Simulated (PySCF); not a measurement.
Compound: C4H9FGe.
Structure used (PBE0-D3(BJ)/def2-SVP), in Å, numbered top down from 1:
```
atom  x, y, z in Å
F1    -1.163    1.415    1.255
C2    -0.525    1.223    0.035
C3    -0.937   -0.123   -0.536
C4    -0.231   -1.242    0.237
C5     1.282   -0.988    0.239
Ge6    1.423    0.976    0.372
H7    -0.798    2.060   -0.626
H8    -0.638   -0.154   -1.599
H9    -2.035   -0.228   -0.505
H10   -0.610   -1.233    1.272
H11   -0.481   -2.231   -0.181
H12    1.801   -1.515    1.052
H13    1.741   -1.311   -0.709
H14    2.314    1.598   -0.721
H15    1.833    1.503    1.757
```

The closed-shell ground state was solved at several levels (PySCF, density fitting, gas phase). The calculation is non-relativistic and has no spin–orbit coupling, an omission that weighs most on germanium.

```tsv
level	basis functions	HOMO (eV)	LUMO (eV)	gap (eV)	dipole (D)
B3LYP/pcJ-1 (pcSseg-1 on Ge)	266	-7.49	0.80	8.29	1.77
PBE/pcSseg-2	369	-6.40	-0.27	6.13	1.75
PBE0/pcSseg-1	171	-7.73	1.04	8.77	1.76
```

Task: Estimate the row for B3LYP/def2-SVPD, a basis of 213 functions; the other rows only guide the guess.

Result: HOMO -7.55 eV, LUMO 0.16 eV, gap 7.71 eV, dipole 1.88 D.

Task: Over all these levels, which gives the widest orbital gap and which the narrowest?

Result: PBE0/pcSseg-1 (global hybrid, 25 % exact exchange) has the widest, 8.77 eV, and PBE/pcSseg-2 (GGA) the narrowest, 6.13 eV. Functional and basis both differ between the two, so the spread mixes both effects.

Task: How far do the dipole and the HOMO energy spread over the levels?

Result: The dipole runs from 1.75 to 1.88 D (mean 1.79 D) and the HOMO from -7.73 to -6.40 eV.

One conformer stands for the species.

Run times: 4 timed runs behind this (inputs of 15 atoms) took 28 s to 2.6 min of wall time each, on one thread of Arm Neoverse V1. Of these: PBE0/pcSseg-1 NMR shielding, 28 s; PBE/pcSseg-2 NMR shielding, 99 s; TDDFT B3LYP/def2-SVPD, 2.6 min. This isn't a like-for-like benchmark. The hosts were shared with other jobs, which can slow a run.
